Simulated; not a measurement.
Consider the redistribution: `[CH3][Ti]([OH])([OH])[Cl]` + `[NH2][W](=[O])(=[S])[Cl]` → `[OH][Ti]([OH])([Cl])[Cl]` + `[CH3][W]([NH2])(=[O])=[S]`.

Program: an electronic-structure code. Geometries: PBE0-D4/def2-TZVP. ΔE: electronic, gas phase. CCSD(T)/CBS adds triple-zeta CCSD(T) − MP2 to the extrapolated MP2 energy (def2 sets, frozen cores). def2 core potentials past Kr. For Ti, W outer-core shells are correlated without core-valence functions, which leaves a few kJ/mol of doubt a bond. Scalar relativity is left out up to krypton. Each species was taken in one conformer, which may not be the lowest.

| species | CCSD(T)/CBS(def2) energy (Eh) |
| --- | --- |
| `[CH3][Ti]([OH])([OH])[Cl]` | -1500.28693 |
| `[NH2][W](=[O])(=[S])[Cl]` | -1055.77782 |
| `[OH][Ti]([OH])([Cl])[Cl]` | -1920.27279 |
| `[CH3][W]([NH2])(=[O])=[S]` | -635.80701 |

Problem. Work out ΔE.

Solution. ΔE = (-1920.27279) + (-635.80701) − (-1500.28693) − (-1055.77782) = -0.01505 Eh = -0.41 eV.

Problem. What do rigid-rotor, harmonic-oscillator terms from PBE0-D4/def2-TZVP frequencies (298.15 K, 1 bar) make of the CCSD(T)/CBS value? (An estimate is asked.)

Solution. The calculation gave: ΔZPE = +0.02 eV, ΔH = -0.39 eV, ΔS = -2 J/(mol·K), ΔG = -0.39 eV.

Largest T1 diagnostic among the species: 0.024, so the coupled-cluster value is less sure than usual.

Leaving LDA and LC-ωPBE aside and taking each functional with its dispersion term where it has one, the values, not all of them listed here, spread over 0.05 eV, from r2SCAN-D4 to BHLYP-D4. At CCSD(T), def2-SVP lies −0.12 eV from the extrapolated value and def2-TZVPP −0.06 eV.

Wall times of runs on species here (7 to 10 atoms): LC-wPBE/def2-TZVPP single point (3 runs), 2.9 to 3.1 s each; BHLYP-D4/def2-TZVPP single point (4 runs), 3.3 to 4.8 s each; PBE0-D4/def2-TZVP relaxation (4 runs), 25 to 37 s each; CCSD(T)/def2-TZVPP single point (4 runs), 3.5 to 6.5 min each. They ran on 4 threads of Arm Neoverse V1 or Arm Neoverse V2. The hosts were shared with other jobs. The program was a development build.
